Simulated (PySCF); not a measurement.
A PySCF script (with the pyscf-properties extension) for the NMR shieldings of `[SiH2]1[C@@H](C#C)[C@H](F)[SiH2]N1`, C4H8FNSi2, on a GFN2-xTB geometry:

```python
import basis_set_exchange as bse
import numpy as np
from pyscf import gto, dft
from pyscf.prop import nmr

atoms = """
C     2.691134    0.013339    0.984307
C     1.812018    0.147070    0.181791
C     0.742308    0.283063   -0.774866
Si   -0.505469    1.619520   -0.194731
N    -1.488164    0.541328    0.748072
Si   -1.297123   -1.166754    0.539903
C    -0.015774   -1.044603   -0.880550
F    -0.711665   -1.055630   -2.089760
H     3.471366   -0.091925    1.677219
H     1.178028    0.520893   -1.750639
H     0.110844    2.630537    0.662141
H    -1.238350    2.201304   -1.322455
H    -2.192619    0.904700    1.365204
H    -0.725624   -1.801494    1.728690
H    -2.520895   -1.805838    0.062392
H     0.682387   -1.886566   -0.948129
"""
names = dict.fromkeys(["C", "Si", "N", "F", "H"], "pcSseg-1")
basis = {el: gto.basis.parse(bse.get_basis(n, elements=[el], fmt="nwchem")) for el, n in names.items()}
mol = gto.M(atom=atoms, basis=basis, charge=0, verbose=0)
mf = dft.RKS(mol, xc="PBE0")
mf.grids.level = 2
mf.grids.alignment = dft.numint.BLKSIZE   # the property module wants whole blocks of grid points
mf.conv_tol = 1e-9
mf.kernel()

calc = nmr.RKS(mf)   # GIAO
C = mf.mo_coeff
Co = C[:, mf.mo_occ > 0]
resp = mf.gen_response(singlet=True, hermi=2)
def vind(x):   # induced exchange potential for any number of trial vectors
    d = np.einsum("pi,xij,qj->xpq", C, 2 * x.reshape(-1, C.shape[1], Co.shape[1]), Co, optimize=True)
    return np.einsum("xpq,pi,qj->xij", resp(d - d.transpose(0, 2, 1)), C, Co, optimize=True).ravel()
mo1, _ = nmr.rhf.solve_mo1(calc, with_cphf=vind)
sigma = calc.kernel(mo1)
for i, s in enumerate(sigma):   # ppm
    w = np.linalg.eigvalsh((s + s.T) / 2)
    print("%2d %-2s iso %8.1f  s11 %8.1f  s22 %8.1f  s33 %8.1f" % (i, mol.atom_pure_symbol(i), w.mean(), *w))
```

Q: What are the results?

A: 
```
 0 C  iso    110.0  s11     33.1  s22     46.4  s33    250.6
 1 C  iso    100.6  s11     -6.0  s22     11.4  s33    296.3
 2 C  iso    163.6  s11    146.5  s22    165.5  s33    178.8
 3 Si iso    361.4  s11    320.3  s22    353.5  s33    410.3
 4 N  iso    264.5  s11    238.0  s22    244.7  s33    310.7
 5 Si iso    369.8  s11    329.6  s22    356.2  s33    423.7
 6 C  iso     92.9  s11     57.2  s22     72.0  s33    149.6
 7 F  iso    401.4  s11    347.5  s22    381.3  s33    475.3
 8 H  iso     30.2  s11     24.8  s22     24.9  s33     40.9
 9 H  iso     28.9  s11     24.1  s22     27.8  s33     34.9
10 H  iso     26.6  s11     23.5  s22     24.2  s33     32.1
11 H  iso     26.4  s11     23.1  s22     23.7  s33     32.6
12 H  iso     32.2  s11     22.6  s22     28.1  s33     46.0
13 H  iso     26.5  s11     23.4  s22     23.9  s33     32.2
14 H  iso     26.6  s11     23.3  s22     24.0  s33     32.6
15 H  iso     26.4  s11     22.6  s22     27.6  s33     28.9
```

These numbers come from an equivalent density-fitted implementation of the same equations, which agrees with the script to about 0.01 ppm for H and up to a few tenths of a ppm for heavy atoms, so last digits may differ.

Q: Turn these shieldings into chemical shifts. Shifts are taken against calculated references (same method and geometry level): TMS for ¹³C (σ = 186.93 ppm) and ²⁹Si (σ = 349.16 ppm) and ¹H (σ = 31.72 ppm); ¹⁵N (σ = 267.73 ppm) against NH3; ¹⁹F (σ = 170.95 ppm) against CFCl3.

A: Averaging equivalent atoms: C 6: 94.0; C 1: 86.4; C 0: 76.9; C 2: 23.4; Si 3: -12.2; Si 5: -20.7; N 4: 3.3; F 7: -230.4; H 15: 5.36; H 11: 5.28; H 13: 5.23; H 10: 5.12; H 14: 5.07; H 9: 2.77; H 8: 1.51; H 12: -0.50 ppm. Unscaled 19F shifts against computed CFCl3 carry errors that often reach 10 to 50 ppm. Experimental scales use liquid or dissolved standards, which lie at an offset from isolated NH3 (liquid NH3: subtract about 20 ppm).

Size and cost of the density-fitted run: 190 basis functions, 28 s wall time on 1 thread of an Arm Neoverse V1, shared host; peak memory 0.85 GiB.
